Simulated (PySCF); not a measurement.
C₃H₅FSi, SMILES C([SiH3])=C=CF. Heavy atoms are numbered as in [F:1][CH:2]=[C:3]=[CH:4][SiH3:5]. Hydrogens are named by the atom that carries them.

Geometry: B3LYP-D3(BJ)/def2-SVP. The structure was generated by enumeration, and PubChem lists no compound with its InChIKey, so it may never have been made.

Calculation: PBE/def2-TZVP (PySCF).

ESP charges are fitted to the potential on shells at 1.4 to 2.0 van der Waals radii. Atomic charges (e), one atom of each kind:

```json
[
 {"atom": "F1", "ESP fit": "-0.09", "IAO": "-0.25", "Löwdin": "0.18", "meta-Löwdin": "-0.24", "Mulliken": "-0.16"},
 {"atom": "C2 (CH)", "ESP fit": "-0.10", "IAO": "0.07", "Löwdin": "-0.31", "meta-Löwdin": "0.09", "Mulliken": "-0.02"},
 {"atom": "C3", "ESP fit": "-0.02", "IAO": "-0.02", "Löwdin": "-0.10", "meta-Löwdin": "-0.02", "Mulliken": "0.00"},
 {"atom": "C4 (CH)", "ESP fit": "-0.20", "IAO": "-0.42", "Löwdin": "-0.27", "meta-Löwdin": "-0.34", "Mulliken": "-0.21"},
 {"atom": "Si5 (SiH3)", "ESP fit": "0.25", "IAO": "0.59", "Löwdin": "0.28", "meta-Löwdin": "0.45", "Mulliken": "0.18"},
 {"atom": "H on C2", "ESP fit": "0.16", "IAO": "0.17", "Löwdin": "0.14", "meta-Löwdin": "0.14", "Mulliken": "0.12"},
 {"atom": "H on C4", "ESP fit": "0.15", "IAO": "0.18", "Löwdin": "0.16", "meta-Löwdin": "0.15", "Mulliken": "0.14"},
 {"atom": "H on Si5", "ESP fit": "-0.07", "IAO": "-0.11", "Löwdin": "-0.03", "meta-Löwdin": "-0.08", "Mulliken": "-0.02"}
]
```

Computed Mayer and Wiberg (Löwdin basis) orders of the bonds:
```json
[
 {"bond": "F1–C2", "Mayer": "1.13", "Wiberg": "1.75"},
 {"bond": "C2–C3", "Mayer": "1.81", "Wiberg": "2.05"},
 {"bond": "C3–C4", "Mayer": "1.92", "Wiberg": "2.10"},
 {"bond": "C4–Si5", "Mayer": "0.96", "Wiberg": "1.13"}
]
```
